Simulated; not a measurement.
One composition, many first guesses: GaH(OH)2. Multiplicity 1 throughout.

Level of theory: PBE-D3(BJ)/def2-TZVP, restricted as run.

```csv
,start,first stationary point,final structure,point group,ΔE (kcal/mol)
A,trigonal planar,minimum,"same bonds, trigonal planar; against B: another conformation, H–O–Ga–O torsions 0° against 0/180°",C2v,0.6
B,"T-shaped, trans O/O",minimum,"same bonds, trigonal planar",Cs,0.0
C,"pyramidal, angles summing to 284°",minimum,"same bonds, trigonal planar; against B: another conformation, H–O–Ga–O torsions 180° against 0/180°",C2v,1.5
D,"T-shaped, trans H/O",minimum,"same bonds, trigonal planar",Cs,0.0
```

ΔE is the electronic energy of the final structure above the lowest one found. Bonds are judged by distance (1.2 times the sum of covalent radii, 1.32 for bridging hydrogen, 1.5 where pieces are held stiffly; atoms across a flat four-ring of two O, N, S or halogen bridges, and doubly bridged s-block atoms, are not joined). These are local relaxations, not a global search.
